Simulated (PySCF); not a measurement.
Someone meant to run M06L/STO-3G (PySCF) on C$_{4}$H$_{9}$Cl, charge -1, doublet, at the geometry of the source list (a state made from the parent by changing its charge; the spin is typed, not shown lowest) (in this run its highest filled SCF level lies above zero, so its values depend strongly on the basis, on diffuse functions most of all).

Input for PySCF:
```python
from pyscf import gto, scf, dft

mol = gto.M(
    atom='''
C    -0.298700    1.426100   -0.009000
C     0.031300   -0.019500    0.334200
C     1.359800   -0.446300   -0.273500
C    -1.094500   -0.959000   -0.073700
Cl    0.199500   -0.124400    2.131600
H    -0.408100    1.530000   -1.086400
H    -1.227600    1.729700    0.466900
H     0.494400    2.089500    0.326700
H     2.161000    0.207800    0.060900
H     1.602700   -1.465700    0.015500
H     1.298100   -0.396300   -1.358500
H    -1.226800   -0.923800   -1.152900
H    -2.027400   -0.667200    0.401900
H    -0.863800   -1.980900    0.216300
''',
    basis='sto-3g',
    charge=-1,
    spin=1,
    verbose=4,
)

mf = dft.RKS(mol)
mf.xc = 'm06l'
mf.kernel()
```

The log (banner, timings and long lists left out):

```
PySCF version 2.14.0

[INPUT] verbose = 4
[INPUT] num. atoms = 14
[INPUT] num. electrons = 51
[INPUT] charge = -1
[INPUT] spin (= nelec alpha-beta = 2S) = 1
[INPUT] symmetry False subgroup None
[INPUT] Mole.unit = angstrom
[INPUT] Symbol           X                Y                Z      unit          X                Y                Z       unit  Magmom
[...]
nuclear repulsion = 242.347989540722
number of shells = 26
number of NR pGTOs = 114
number of NR cGTOs = 38
basis = sto-3g
ecp = {}

******** <class 'pyscf.dft.roks.ROKS'> ********
method = ROKS
initial guess = minao
damping factor = 0
level_shift factor = 0
DIIS = <class 'pyscf.scf.diis.CDIIS'>
diis_start_cycle = 1
diis_space = 8
diis_damp = 0
SCF conv_tol = 1e-09
SCF conv_tol_grad = None
SCF max_cycles = 50
direct_scf = True
direct_scf_tol = 1e-13
num. doubly occ = 25  num. singly occ = 1
XC library pyscf.dft.libxc version 7.1.2
    S. Lehtola, C. Steigemann, M. J. T. Oliveira, and M. A. L. Marques,  SoftwareX 7, 1–5 (2018)
XC functionals = m06l
    Y. Zhao and D. G. Truhlar,  J. Chem. Phys. 125, 194101 (2006)
    Y. Zhao and D. G. Truhlar,  J. Chem. Phys. 125, 194101 (2006)
    Y. Zhao and D. G. Truhlar,  Theor. Chem. Acc. 120, 215 (2008)
radial grids:
    Treutler-Ahlrichs [JCP 102, 346 (1995); DOI:10.1063/1.469408] (M4) radial grids

becke partition: Becke, JCP 88, 2547 (1988); DOI:10.1063/1.454033
pruning grids: <function nwchem_prune>
grids dens level: 3
symmetrized grids: False
atomic radii adjust function: <function treutler_atomic_radii_adjust>
small_rho_cutoff = 0
Set gradient conv threshold to 3.16228e-05
tot grids = 163624
init E= -610.949413872961
[...]
cycle= 1 E= -610.773130662917  delta_E= 0.176  |g|= 0.397  |ddm|= 3.42
[...]
cycle= 2 E= -610.770013458959  delta_E= 0.00312  |g|= 0.394  |ddm|= 1.49
[...]
cycle= 3 E= -610.835908565185  delta_E= -0.0659  |g|= 0.0812  |ddm|= 0.945
[...]
cycle= 4 E= -610.838140839678  delta_E= -0.00223  |g|= 0.0114  |ddm|= 0.0975
[...]
cycle= 5 E= -610.838195809346  delta_E= -5.5e-05  |g|= 0.0045  |ddm|= 0.0429
[...]
cycle= 6 E= -610.838205834428  delta_E= -1e-05  |g|= 0.000801  |ddm|= 0.0136
[...]
cycle= 7 E= -610.838206131524  delta_E= -2.97e-07  |g|= 9.94e-05  |ddm|= 0.00207
[...]
cycle= 8 E= -610.838206137073  delta_E= -5.55e-09  |g|= 7.75e-06  |ddm|= 0.000408
[...]
cycle= 9 E= -610.838206137145  delta_E= -7.24e-11  |g|= 5.02e-07  |ddm|= 6.07e-05
[...]
Extra cycle  E= -610.838206137145  delta_E= -1.14e-13  |g|= 6.54e-07  |ddm|= 4.13e-06
converged SCF energy = -610.838206137145
```

### Question
Find the mistake and give the fix.

### Answer
A restricted method was typed for an open shell. The run ends without an error, but with the result of another method (restricted open-shell): -610.83821 Eh against -610.83904 Eh for the correct input (0.522 kcal/mol). Mend: use the unrestricted one.
```diff
-mf = dft.RKS(mol)
+mf = dft.UKS(mol)
 mf.xc = 'm06l'
```
